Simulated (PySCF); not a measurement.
Telling isomers of C₆H₁₄Si₃ apart by NMR

PySCF 2.14 calculation with PBE0/pcSseg-1 with gauge-including orbitals and GFN2-xTB structure; no solvent, a single conformation, fast rotation and ring inversion assumed for equivalent nuclei, relativity neglected.

References, each an isolated molecule treated in the same way: 1H (σ = 31.72 ppm), 13C (σ = 186.93 ppm) against TMS. Where no couplings were computed, multiplicities follow the n + 1 count of equivalent neighbours, and m marks all less simple cases (inequivalent or close neighbours, rings, F or P nearby). Shifts are as computed. Against solution values, carbons near 30 ppm lie about +3 ppm off and those near 130 ppm about +5 ppm. Of 1309 compounds with measured shifts, 239 miss one by over three times the rms of a fit or turn the order of signals round; such compounds aren't used in these exercises.

(1) Tabulate the signals of `C#C[C@@H]1[SiH2]C[SiH2][C@H](C)[SiH2]1`, `C=C[SiH2]/C=C(/C=C)[SiH2][SiH3]`, `C=C(C)[Si]([SiH3])([SiH3])C#CC` and their relative energies.

(2) What is the quickest way to tell C#C[C@@H]1[SiH2]C[SiH2][C@H](C)[SiH2]1 from C=C[SiH2]/C=C(/C=C)[SiH2][SiH3]?

(3) What is the quickest way to tell C#C[C@@H]1[SiH2]C[SiH2][C@H](C)[SiH2]1 from C=C(C)[Si]([SiH3])([SiH3])C#CC?

(4) What is the quickest way to tell C=C[SiH2]/C=C(/C=C)[SiH2][SiH3] from C=C(C)[Si]([SiH3])([SiH3])C#CC?

Answers

(1) 
```json
{"SMILES": "C#C[C@@H]1[SiH2]C[SiH2][C@H](C)[SiH2]1", "carbon types": "1×C 3×CH 1×CH2 1×CH3", "δC": "90.7, 73.0, 16.7, 3.8, -2.5, -14.3", "δH": "4.75 (m, 1H), 4.64 (m, 1H), 4.53 (m, 1H), 4.48 (m, 1H), 4.48 (m, 1H), 4.47 (m, 1H), 1.70 (d, 3H), 1.38 (m, 1H), 1.35 (m, 1H), 0.56 (m, 1H), 0.31 (m, 1H), -0.38 (m, 1H)", "E rel. (kcal/mol)": "0.0"}
{"SMILES": "C=C[SiH2]/C=C(/C=C)[SiH2][SiH3]", "carbon types": "1×C 3×CH 2×CH2", "δC": "164.8, 155.0, 151.0, 142.2, 140.8, 124.6", "δH": "7.02 (t, 1H), 6.80 (m, 1H), 6.40 (m, 1H), 6.35 (m, 1H), 6.21 (m, 1H), 5.56 (m, 1H), 5.36 (m, 1H), 4.72 (m, 2H), 4.47 (q, 2H), 3.58 (t, 3H)", "E rel. (kcal/mol)": "30.8"}
{"SMILES": "C=C(C)[Si]([SiH3])([SiH3])C#CC", "carbon types": "3×C 1×CH2 2×CH3", "δC": "150.2, 134.6, 118.8, 82.6, 27.3, 6.5", "δH": "6.12 (m, 1H), 6.02 (m, 1H), 3.55 (s, 6H), 2.15 (s, 3H), 1.91 (s, 3H)", "E rel. (kcal/mol)": "25.6"}
```

Energies are electronic energies at PBE0/pcSseg-1 on these geometries, without zero-point or thermal terms, each for the one conformer computed, which needn't be the lowest.

(2) Both give the same number of carbon signals, but DEPT or the intensities differ. The first has an alkyne carbon (C) at 90.7 ppm, the second a fully substituted alkene carbon (C) at 164.8 ppm. In the proton spectra the most deshielded non-exchanging signals are 4.75 (m, 1H) and 7.02 (t, 1H).

(3) Both give the same number of carbon signals, but DEPT or the intensities differ. The first has a terminal alkyne carbon (CH) at 73.0 ppm, the second a terminal =CH2 carbon at 134.6 ppm. Their most deshielded carbons lie at 90.7 and 150.2 ppm. In the proton spectra the most deshielded non-exchanging signals are 4.75 (m, 1H) and 6.12 (m, 1H).

(4) Both give the same number of carbon signals, but DEPT or the intensities differ. The first has an alkene CH at 155.0 ppm, the second an alkyne carbon (C) at 82.6 ppm. Their most deshielded carbons lie at 164.8 and 150.2 ppm. In the proton spectra the most deshielded non-exchanging signals are 7.02 (t, 1H) and 6.12 (m, 1H).

Timing: 3 timed runs behind this (PBE0/pcSseg-1 NMR shielding; inputs of 23 atoms) took 1.8 to 2.2 min of wall time each, on one thread of Arm Neoverse N1. The hosts were shared with other jobs, which can slow a run.
